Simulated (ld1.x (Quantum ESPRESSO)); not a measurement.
## Pseudopotential generation for promethium: PAW, Wu–Cohen, scalar-relativistic.

ld1.x (Quantum ESPRESSO) 7.5 was run on this input:

```
&input
   title='Pm', zed=61., rel=1, dft='WC', iswitch=3,
   config='[Xe] 4f5 5d0 6s2 6p0',
   nld=4, rlderiv=4.20, eminld=-5.0, emaxld=5.0, deld=0.02
 /
 &inputp
   pseudotype=3, lpaw=.true., tm=.true., lloc=-1, rcloc=1.75,
   nlcc=.true., new_core_ps=.true., rcore=0.65,
   which_augfun='PSQ', rmatch_augfun_nc=.true.,
   file_pseudopw='Pm.UPF', file_wfcaegen='ae.wfc', file_wfcncgen='nc.wfc', file_beta='beta', file_chi='chi', file_wfcusgen='us.wfc'
 /
8
5S  1  0   2.00   0.00  2.35  2.60  0.0
6S  2  0   2.00   0.00  2.35  2.60  0.0
5P  2  1   6.00   0.00  2.20  2.50  0.0
6P  3  1   0.00   0.00  2.20  2.50  0.0
5D  3  2   0.00   0.00  3.10  3.85  0.0
5D  3  2   0.00   0.40  3.10  3.85  0.0
4F  4  3   5.00   0.00  0.80  1.00  0.0
4F  4  3   0.00   0.35  0.80  1.00  0.0
 &test
   configts(1)='4f5 5s2 5p6 5d0 6s2 6p0'
 /
```

Command:

```bash
ld1.x < Pm.in > Pm.out
```

Resulting log (shortened: banner, matrices, multipoles, cross overlaps and the repeated all-electron block are left out):

```
[... start of the log left out ...]
     s(6P/6P) =  1.000000  <r> =   6.0296  <r2> =   41.8998  r(max) =   4.9611

     ------------------------ End of All-electron run ------------------------

     --------------------- Generating PAW atomic setup --------------------

      Generating local potential from pseudized AE potential:
      Matching radius rcloc =   1.7500

      Local pseudo, rcloc= 1.758 Estimated cut-off energy=     8.06 Ry

      Computing core charge for nlcc:

       r > 0.65 : true rho core
      Core charge pseudized with two Bessel functions
      Integrated core pseudo-charge :  23.79
      Wfc-us  5S rcutus= 2.622  Estimated cut-off energy=     8.28 Ry
      Wfc-us  6S rcutus= 2.622  Estimated cut-off energy=    16.86 Ry
      Wfc-us  5P rcutus= 2.495  Estimated cut-off energy=    13.55 Ry
      Wfc-us  6P rcutus= 2.495  Estimated cut-off energy=    24.38 Ry
      Wfc-us  5D rcutus= 3.816  Estimated cut-off energy=     7.89 Ry
      Wfc-us  5D rcutus= 3.816  Estimated cut-off energy=    13.78 Ry
      Wfc-us  4F rcutus= 0.989  Estimated cut-off energy=   158.97 Ry
      Wfc-us  4F rcutus= 0.989  Estimated cut-off energy=   161.13 Ry

     Required augmentation: PSQ   radius:    3.850000

     Q pseudized with Bessel functions
     Expected ecutrho=     900.6104 due to l1=  3   l2=  3

 %%%%%%%%%%%%%%%%%%%%%%%%%%%%%%%%%%%%%%%%%%%%%%%%%%%%%%%%%%%%%%%%%%%%%%%%%%%%%%
     Error in routine new_paw_hamiltonian (1):
     negative rho
 %%%%%%%%%%%%%%%%%%%%%%%%%%%%%%%%%%%%%%%%%%%%%%%%%%%%%%%%%%%%%%%%%%%%%%%%%%%%%%

     stopping ...
```

The run stopped because the spherical valence density built from the smooth waves and the augmentation charge turned negative at some radius.

The run took about 0.15 s on one core of a shared server CPU.
